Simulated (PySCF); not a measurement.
CH₅N₂S (SMILES NC([NH3+])=S), charge +1, singlet, geometry from GFN2-xTB; PBE0/6-31G, IEF-PCM(chloroform) in PySCF.

Here is a job for PySCF.
```python
from pyscf import gto, scf, dft, solvent

mol = gto.M(
    atom='''
N     1.14434932   -1.06036207   -0.25106294
C     0.11910496   -0.23539371   -0.05081311
N    -1.23769525   -0.94713621   -0.14183329
S     0.09324168    1.34096165    0.26131887
H     1.06442170   -2.04713255   -0.44294642
H     2.07568228   -0.67232484   -0.20842790
H    -1.95590988   -0.22357537    0.02719969
H    -1.33868644   -1.68585130    0.57024315
H    -1.39858284   -1.36165210   -1.07201812
''',
    basis='6-31g',
    charge=1,
    verbose=4,
)

mf = dft.RKS(mol)
mf.xc = 'pbe0'
mf = mf.PCM()
mf.with_solvent.method = 'IEF-PCM'
mf.with_solvent.eps = 4.7113
mf.kernel()
```

What the program printed (banner, timings and long lists left out):

```
PySCF version 2.14.0

[INPUT] verbose = 4
[INPUT] num. atoms = 9
[INPUT] num. electrons = 40
[INPUT] charge = 1
[INPUT] spin (= nelec alpha-beta = 2S) = 0
[INPUT] symmetry False subgroup None
[INPUT] Mole.unit = angstrom
[INPUT] Symbol           X                Y                Z      unit          X                Y                Z       unit  Magmom
[INPUT]  1 N      1.144349320000  -1.060362070000  -0.251062940000 AA    2.162506805632  -2.003793905177  -0.474440196628 Bohr   0.0
[INPUT]  2 C      0.119104960000  -0.235393710000  -0.050813110000 AA    0.225075754477  -0.444829643345  -0.096022861437 Bohr   0.0
[INPUT]  3 N     -1.237695250000  -0.947136210000  -0.141833290000 AA   -2.338905048175  -1.789828039559  -0.268026073446 Bohr   0.0
[INPUT]  4 S      0.093241680000   1.340961650000   0.261318870000 AA    0.176201238594   2.534050262045   0.493821095481 Bohr   0.0
[INPUT]  5 H      1.064421700000  -2.047132550000  -0.442946420000 AA    2.011465494044  -3.868519860182  -0.837047421657 Bohr   0.0
[INPUT]  6 H      2.075682280000  -0.672324840000  -0.208427900000 AA    3.922471030813  -1.270509814342  -0.393871647718 Bohr   0.0
[INPUT]  7 H     -1.955909880000  -0.223575370000   0.027199690000 AA   -3.696133997531  -0.422496217498   0.051399964773 Bohr   0.0
[INPUT]  8 H     -1.338686440000  -1.685851300000   0.570243150000 AA   -2.529750738269  -3.185797243742   1.077603377909 Bohr   0.0
[INPUT]  9 H     -1.398582840000  -1.361652100000  -1.072018120000 AA   -2.642938530116  -2.573149545939  -2.025820647371 Bohr   0.0

nuclear repulsion = 165.978556651201
number of shells = 32
number of NR pGTOs = 132
number of NR cGTOs = 50
basis = 6-31g
ecp = {}

******** <class 'pyscf.solvent._attach_solvent.PCMRKS'> ********
method = PCMRKS
initial guess = minao
damping factor = 0
level_shift factor = 0
DIIS = <class 'pyscf.scf.diis.CDIIS'>
diis_start_cycle = 1
diis_space = 8
diis_damp = 0
SCF conv_tol = 1e-09
SCF conv_tol_grad = None
SCF max_cycles = 50
direct_scf = True
direct_scf_tol = 1e-13
XC library pyscf.dft.libxc version 7.1.2
    S. Lehtola, C. Steigemann, M. J. T. Oliveira, and M. A. L. Marques,  SoftwareX 7, 1–5 (2018)
XC functionals = pbe0
    C. Adamo and V. Barone,  J. Chem. Phys. 110, 6158 (1999)
    M. Ernzerhof and G. E. Scuseria,  J. Chem. Phys. 110, 5029 (1999)
radial grids:
    Treutler-Ahlrichs [JCP 102, 346 (1995); DOI:10.1063/1.469408] (M4) radial grids

becke partition: Becke, JCP 88, 2547 (1988); DOI:10.1063/1.454033
pruning grids: <function nwchem_prune>
grids dens level: 3
symmetrized grids: False
atomic radii adjust function: <function treutler_atomic_radii_adjust>
small_rho_cutoff = 0
******** <class 'pyscf.solvent.pcm.PCM'> (In testing) ********

WARN: PCM is an experimental feature. It is still in testing.
Features and APIs may be changed in the future.

lebedev_order = 29 (302 grids per sphere)
eps = 4.7113
frozen = False
Set gradient conv threshold to 3.16228e-05
Initial guess from minao.
tot grids = 109848
PCM E_diel = -0.000215591190931922
Solvent Energy = -0.000215591190931922
init E= -549.006640646853
  HOMO = -0.282478471142633  LUMO = -0.0577032454867874  gap/eV = 6.11645
PCM E_diel = -0.131333090116277
Solvent Energy = -0.131333090116277
cycle= 1 E= -548.166746434437  delta_E= 0.84  |g|= 0.465  |ddm|= 2.93
  HOMO = -0.265800288760992  LUMO = -0.126414171801228  gap/eV = 3.79289
PCM E_diel = -0.0832223924063297
Solvent Energy = -0.0832223924063297
cycle= 2 E= -547.998152342795  delta_E= 0.169  |g|= 0.921  |ddm|= 2.31
  HOMO = -0.304349586667163  LUMO = -0.0939951039788098  gap/eV = 5.72404
PCM E_diel = -0.10365906132092
Solvent Energy = -0.10365906132092
cycle= 3 E= -548.240823459825  delta_E= -0.243  |g|= 0.0974  |ddm|= 1.42
  HOMO = -0.303967638672857  LUMO = -0.0979450134072586  gap/eV = 5.60616
PCM E_diel = -0.10178902518645
Solvent Energy = -0.10178902518645
cycle= 4 E= -548.241963713939  delta_E= -0.00114  |g|= 0.0636  |ddm|= 0.127
  HOMO = -0.307532475214528  LUMO = -0.0958946835976489  gap/eV = 5.75896
PCM E_diel = -0.103435135842629
Solvent Energy = -0.103435135842629
cycle= 5 E= -548.242934367658  delta_E= -0.000971  |g|= 0.00546  |ddm|= 0.0731
  HOMO = -0.305947535836483  LUMO = -0.0945393012853579  gap/eV = 5.75271
PCM E_diel = -0.10326170698417
Solvent Energy = -0.10326170698417
cycle= 6 E= -548.242944266526  delta_E= -9.9e-06  |g|= 0.00102  |ddm|= 0.0107
  HOMO = -0.306094754121813  LUMO = -0.0946429689518646  gap/eV = 5.75390
PCM E_diel = -0.103278686125934
Solvent Energy = -0.103278686125934
cycle= 7 E= -548.242944529356  delta_E= -2.63e-07  |g|= 0.000531  |ddm|= 0.00183
  HOMO = -0.306120611153936  LUMO = -0.0946439951632736  gap/eV = 5.75457
PCM E_diel = -0.103281377330154
Solvent Energy = -0.103281377330154
cycle= 8 E= -548.242944591902  delta_E= -6.25e-08  |g|= 7.47e-05  |ddm|= 0.000481
  HOMO = -0.306115426292227  LUMO = -0.0946381631736437  gap/eV = 5.75459
PCM E_diel = -0.103283541041455
Solvent Energy = -0.103283541041455
cycle= 9 E= -548.242944593721  delta_E= -1.82e-09  |g|= 5.91e-06  |ddm|= 0.000265
  HOMO = -0.306116503289941  LUMO = -0.0946385522588773  gap/eV = 5.75461
PCM E_diel = -0.103283672747489
Solvent Energy = -0.103283672747489
cycle= 10 E= -548.242944593733  delta_E= -1.21e-11  |g|= 1.08e-06  |ddm|= 2e-05
  HOMO = -0.306116679424404  LUMO = -0.0946384823897015  gap/eV = 5.75461
PCM E_diel = -0.10328374606236
Solvent Energy = -0.10328374606236
Extra cycle  E= -548.242944593732  delta_E= 1.14e-12  |g|= 1.69e-06  |ddm|= 4.23e-06
converged SCF energy = -548.242944593732
```
